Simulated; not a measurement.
`O[Si@H](Cl)C[Si@@H](O)F` → `C[SiH](O)F` + `O[Si]Cl`  (silylene formation by 1,1-elimination)

Gas-phase electronic energies from the program, PBE0-D4/def2-TZVP geometries. CCSD(T)/CBS is the MP2 limit (def2-TZVPP, def2-QZVPP) plus CCSD(T) − MP2 in def2-TZVPP, frozen cores. This one scheme is used for every species. DFT in def2-TZVPP. One conformer a species, not always the lowest.

```
          level  ΔE (kJ/mol)  difference from CCSD(T)/CBS
         PBE-D4        145.5                        -13.3
      r2SCAN-D4        169.1                         10.3
        PBE0-D4        163.9                          5.1
        ωB97M-V        149.2                         -9.6
         B2PLYP        140.9                        -17.9
  HF/def2-TZVPP        143.6                        -15.2
 MP2/def2-TZVPP        169.3                         10.5
CCSD/def2-TZVPP        152.9                         -5.9
  MP2/CBS(def2)        173.4                         14.6
 CCSD/CBS(def2)        157.1                         -1.7
    CCSD(T)/CBS        158.8                            0
```

Largest T1 diagnostic among the species: 0.014.

The D4 term adds +23.4 kJ/mol with B3LYP and +13.1 kJ/mol with PBE0; it sums over pairs of atoms, weighted by their polarisabilities, and B3LYP, whose exchange is more repulsive, gets the larger term. From PBE to PBE0 (25 % exact exchange), in def2-TZVPP and without D4, ΔE moves by +20.0 kJ/mol.

B3LYP here is the variant with VWN-RPA as its local correlation; programs differ in this.

CCSD(T)/CBS has its own doubt, a few kJ/mol and more with outer-core shells, so smaller differences from it don't rank the levels.

Wall times of runs on species here (4 to 13 atoms): PBE-D4/def2-TZVPP single point (3 runs), 1 to 4.5 s each on 2 threads, plus one NVIDIA H100 GPU for one of the runs; PBE0-D4/def2-TZVP vibrational analysis (2 runs), 26 s to 1.8 min each on 2 threads. The processor was AMD EPYC 7R13 (where recorded). Some hosts and some GPUs were shared, so the times are rough. The program was a development build.
